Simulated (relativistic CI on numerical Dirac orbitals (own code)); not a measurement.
Energy levels of Lr XXVII

Method of calculation: Dirac-Coulomb-Breit CI, KLI orbitals optimised for each configuration, model QED (radiative potential, 1s self-energy scaled to tabulated hydrogen-like ionisation energies), unscaled Slater integrals (own radial code, finite nucleus).

Configurations in the expansion (outside the closed core [Kr] 4d10 4f14): 5s²5p⁶5d⁹, 5s²5p⁶5d⁸5f, 5s²5p⁵5d¹⁰, 5s²5p⁶5d⁸6s, 5s²5p⁶5d⁸5g, 5s²5p⁵5d⁹5f, 5s5p⁶5d¹⁰, 5s²5p⁶5d⁸6p, 5s²5p⁶5d⁷5f6s, 5s²5p⁶5d⁷6s6p, 5s²5p⁵5d⁹5g, 5s5p⁶5d⁹5f, 5s²5p⁶5d⁸6d, 5s²5p⁵5d⁹6s, 5s²5p⁶5d⁷6s², 5s²5p⁶5d⁶5f6s², 5s²5p⁶5d⁶5g6s², 5s²5p⁵5d⁷5f6s². Double excitations out of closed p, d and f shells are left out; levels of such configurations are missing from the list, as are those of other unlisted configurations, and high levels can miss mixing partners.

The lowest level is 5s²5p⁶5d⁹ ²D5/2, with 100 % of that term; Hund's rules for 5s²5p⁶5d⁹ give ²D with J = 5/2, in agreement.

| No. | Configuration | Term | J | E (cm⁻¹) | % | Next component (%) | Landé g | Lifetime (s) |
| --- | --- | --- | --- | --- | --- | --- | --- | --- |
| 1 | 5s²5p⁶5d⁹ | ²D | 5/2 | 0 | 100 |  | 1.198 |  |
| 2 | 5s²5p⁶5d⁹ | ²D | 3/2 | 171772 | 100 |  | 0.796 | 1.23e-05 |
| 3 | 5s²5p⁵5d¹⁰ | ²P° | 3/2 | 1247115 | 64 | 22 5s²5p⁶5d⁸5f ²P° | 1.380 | 1.18e-10 |
| 4 | 5s²5p⁶5d⁸5f | ⁴F° | 5/2 | 1274690 | 28 | 27 ⁴D° | 1.147 | 2.40e-09 |
| 5 | 5s²5p⁶5d⁸5f | ⁴F° | 7/2 | 1282656 | 47 | 18 ⁴D° | 1.190 | 4.53e-09 |
| 6 | 5s²5p⁶5d⁸5f | ⁴D° | 3/2 | 1291020 | 25 | 22 ⁴P° | 1.326 | 1.46e-10 |
| 7 | 5s²5p⁶5d⁸5f | ²I° | 13/2 | 1298593 | 41 | 35 ⁴I° | 1.076 |  |
| 8 | 5s²5p⁶5d⁸5f | ⁴G° | 9/2 | 1300458 | 36 | 30 ⁴F° | 1.160 | 1.58e-04 |
| 9 | 5s²5p⁶5d⁸5f | ²F° | 5/2 | 1301138 | 37 | 20 ⁴D° | 1.127 | 3.87e-10 |
| 10 | 5s²5p⁶5d⁸5f | ⁴H° | 11/2 | 1308952 | 41 | 22 ²H° | 1.120 | 1.61e-02 |
| 11 | 5s²5p⁶5d⁸5f | ²G° | 7/2 | 1319051 | 27 | 25 ⁴D° | 1.134 | 1.89e-09 |
| 12 | 5s²5p⁶5d⁸5f | ²D° | 3/2 | 1322847 | 49 | 18 ⁴D° | 0.940 | 3.41e-10 |
| 13 | 5s²5p⁶5d⁸5f | ⁴I° | 15/2 | 1323134 | 85 | 15 ²K° | 1.178 | 5.08e-03 |
| 14 | 5s²5p⁶5d⁸5f | ²P° | 1/2 | 1326928 | 45 | 30 ²S° | 1.261 | 1.09e-09 |
| 15 | 5s²5p⁶5d⁸5f | ²G° | 9/2 | 1329738 | 46 | 25 ⁴F° | 1.110 | 2.28e-05 |
| 16 | 5s²5p⁶5d⁸5f | ⁴H° | 13/2 | 1334798 | 69 | 28 ²I° | 1.178 | 3.12e-03 |
| 17 | 5s²5p⁶5d⁸5f | ²G° | 9/2 | 1335165 | 30 | 26 ²H° | 1.048 | 2.54e-04 |
| 18 | 5s²5p⁶5d⁸5f | ²P° | 1/2 | 1340190 | 51 | 44 ⁴D° | 0.453 | 7.15e-10 |
| 19 | 5s²5p⁶5d⁸5f | ²F° | 7/2 | 1348279 | 44 | 28 ²G° | 1.085 | 1.72e-09 |
| 20 | 5s²5p⁶5d⁸6s | ⁴F | 9/2 | 1349597 | 87 | 13 ²G | 1.303 | 4.35e-07 |
| 21 | 5s²5p⁶5d⁸5f | ²H° | 11/2 | 1350972 | 46 | 41 ⁴G° | 1.148 | 5.84e-04 |
| 22 | 5s²5p⁶5d⁸6s | ²F | 7/2 | 1365298 | 59 | 26 ⁴F | 1.128 | 2.84e-08 |
| 23 | 5s²5p⁶5d⁸5f | ²F° | 5/2 | 1366012 | 36 | 25 ²D° | 1.063 | 5.78e-09 |
| 24 | 5s²5p⁶5d⁸5f | ²G° | 9/2 | 1370702 | 43 | 35 ⁴F° | 1.140 | 3.22e-04 |
| 25 | 5s²5p⁶5d⁸6s | ²D | 5/2 | 1373508 | 47 | 45 ⁴P | 1.357 | 8.56e-08 |
| 26 | 5s²5p⁶5d⁸6s | ²D | 3/2 | 1380954 | 51 | 31 ²P | 0.995 | 3.47e-08 |
| 27 | 5s²5p⁶5d⁸5f | ⁴G° | 11/2 | 1382471 | 48 | 41 ²H° | 1.159 | 4.55e-04 |
| 28 | 5s²5p⁶5d⁸5f | ²P° | 3/2 | 1386940 | 27 | 21 ⁴P° | 1.330 | 9.01e-12 |
| 29 | 5s²5p⁶5d⁸5f | ²F° | 5/2 | 1392220 | 35 | 29 ²D° | 0.965 | 1.38e-09 |
| 30 | 5s²5p⁶5d⁸5f | ²D° | 3/2 | 1393061 | 33 | 29 ²P° | 1.199 | 3.06e-11 |
| 31 | 5s²5p⁶5d⁸5f | ⁴G° | 7/2 | 1403697 | 35 | 24 ²G° | 1.061 | 5.64e-12 |
| 32 | 5s²5p⁶5d⁸5f | ⁴F° | 5/2 | 1408733 | 28 | 20 ²F° | 1.107 | 5.09e-12 |
| 33 | 5s²5p⁶5d⁸5f | ²F° | 7/2 | 1421565 | 44 | 26 ⁴D° | 1.157 | 2.84e-10 |
| 34 | 5s²5p⁶5d⁸6s | ²S | 1/2 | 1421795 | 48 | 38 ⁴P | 2.077 | 4.75e-08 |
| 35 | 5s²5p⁶5d⁸5f | ⁴F° | 3/2 | 1435372 | 78 | 15 ²D° | 0.519 | 4.48e-09 |
| 36 | 5s²5p⁶5d⁸5f | ⁴D° | 1/2 | 1449793 | 47 | 27 ⁴P° | 1.118 | 1.20e-07 |
| 37 | 5s²5p⁶5d⁸5f | ⁴F° | 5/2 | 1453008 | 38 | 25 ⁴G° | 0.904 | 1.80e-10 |
| 38 | 5s²5p⁶5d⁸5f | ⁴I° | 11/2 | 1463107 | 62 | 23 ²I° | 0.974 | 1.02e-05 |
| 39 | 5s²5p⁶5d⁸5f | ⁴D° | 3/2 | 1463381 | 40 | 29 ²P° | 1.102 | 4.67e-10 |
| 40 | 5s²5p⁶5d⁸5f | ⁴H° | 9/2 | 1465461 | 43 | 35 ²G° | 1.030 | 8.42e-06 |
| 41 | 5s²5p⁶5d⁸5f | ⁴H° | 7/2 | 1469321 | 32 | 21 ⁴G° | 0.937 | 2.03e-10 |
| 42 | 5s²5p⁶5d⁸5f | ²K° | 13/2 | 1477773 | 78 | 14 ⁴I° | 0.967 | 3.37e-05 |
| 43 | 5s²5p⁶5d⁸5f | ²G° | 9/2 | 1484639 | 34 | 22 ⁴F° | 1.063 | 8.36e-06 |
| 44 | 5s²5p⁶5d⁸5f | ⁴D° | 1/2 | 1485514 | 47 | 44 ⁴P° | 1.241 | 1.27e-09 |
| 45 | 5s²5p⁶5d⁸5f | ²D° | 5/2 | 1486647 | 46 | 25 ⁴F° | 1.082 | 2.96e-09 |
| 46 | 5s²5p⁶5d⁸5f | ⁴G° | 9/2 | 1489733 | 44 | 25 ⁴F° | 1.135 | 1.25e-05 |
| 47 | 5s²5p⁶5d⁸5f | ²F° | 7/2 | 1494567 | 31 | 29 ²G° | 1.119 | 2.94e-10 |
| 48 | 5s²5p⁶5d⁸5f | ⁴I° | 13/2 | 1496748 | 48 | 35 ²I° | 1.110 | 9.26e-06 |
| 49 | 5s²5p⁶5d⁸5f | ²P° | 1/2 | 1501233 | 38 | 37 ²S° | 1.053 | 7.74e-11 |
| 50 | 5s²5p⁶5d⁸5f | ²F° | 7/2 | 1502252 | 35 | 23 ²G° | 1.037 | 6.61e-10 |
| 51 | 5s²5p⁶5d⁸5f | ²D° | 3/2 | 1503253 | 35 | 33 ²P° | 1.126 | 2.16e-10 |
| 52 | 5s²5p⁶5d⁸5f | ⁴H° | 11/2 | 1505378 | 50 | 23 ⁴G° | 1.139 | 9.53e-06 |
| 53 | 5s²5p⁶5d⁸5f | ²F° | 5/2 | 1507911 | 29 | 28 ⁴P° | 1.170 | 9.29e-11 |
| 54 | 5s²5p⁶5d⁸5f | ⁴D° | 3/2 | 1510514 | 44 | 27 ⁴F° | 1.078 | 4.53e-10 |
| 55 | 5s²5p⁶5d⁸5f | ²K° | 15/2 | 1513609 | 85 | 15 ⁴I° | 1.084 | 3.27e-05 |
| 56 | 5s²5p⁶5d⁸5f | ⁴D° | 5/2 | 1518086 | 39 | 29 ⁴G° | 1.050 | 8.56e-10 |
| 57 | 5s²5p⁶5d⁸6s | ⁴F | 7/2 | 1519532 | 72 | 26 ²F | 1.206 | 4.61e-08 |
| 58 | 5s²5p⁶5d⁸6s | ⁴F | 5/2 | 1521796 | 71 | 22 ²F | 1.022 | 7.44e-08 |
| 59 | 5s²5p⁶5d⁸5f | ⁴G° | 7/2 | 1522055 | 28 | 27 ²G° | 1.069 | 4.52e-08 |
| 60 | 5s²5p⁶5d⁸5f | ²H° | 9/2 | 1522181 | 32 | 17 ²G° | 1.021 | 1.46e-06 |
| 61 | 5s²5p⁶5d⁸5f | ²I° | 11/2 | 1525663 | 74 | 18 ²H° | 0.973 | 2.06e-05 |
| 62 | 5s²5p⁶5d⁸5f | ²G° | 7/2 | 1525672 | 38 | 22 ⁴G° | 1.027 | 3.06e-10 |
| 63 | 5s²5p⁶5d⁸5f | ²F° | 5/2 | 1526944 | 53 | 25 ⁴D° | 1.036 | 6.10e-10 |
| 64 | 5s²5p⁶5d⁸5f | ⁴G° | 11/2 | 1527324 | 37 | 29 ²H° | 1.105 | 1.44e-05 |
| 65 | 5s²5p⁶5d⁸5f | ²H° | 9/2 | 1539671 | 44 | 35 ²G° | 1.053 | 6.35e-06 |
| 66 | 5s²5p⁶5d⁸6s | ⁴P | 3/2 | 1541053 | 68 | 18 ⁴F | 1.387 | 1.82e-07 |
| 67 | 5s²5p⁶5d⁸6s | ⁴P | 5/2 | 1542786 | 44 | 35 ²F | 1.249 | 3.01e-08 |
| 68 | 5s²5p⁶5d⁸5f | ²D° | 3/2 | 1550255 | 62 | 17 ⁴P° | 1.170 | 7.61e-10 |
| 69 | 5s²5p⁶5d⁸6s | ²P | 3/2 | 1554345 | 57 | 23 ⁴P | 1.256 | 2.11e-08 |
| 70 | 5s²5p⁶5d⁸5f | ⁴G° | 9/2 | 1554844 | 49 | 37 ²G° | 1.148 | 6.02e-07 |

Energies count from the lowest computed level; ° marks odd parity; lifetimes are radiative, by E1, M1, E2, M2, E3 decay to levels of this space only; some are left blank where a channel outside the calculation adds to the decay or the decay crosses a small, uncertain gap.

The mean weight of the leading LS term, summed over parents, in these 70 levels is 48 %, and that of the leading jj configuration (from the same eigenvectors) 84 %, so jj coupling describes them better and the LS labels are nominal.

At this charge energies of transitions that change n are usually good to better than 1 %, and those within a shell (Δn = 0) to a few per cent.

LS names give the leading component of a level, which can be under half, so a name can repeat, a term be missing and a line seem to break the LS rules.

Run time: the calculation behind this took 2.1 s on one thread of Intel Xeon 6975P-C (Granite Rapids). The host was shared with other jobs, which can slow a run.
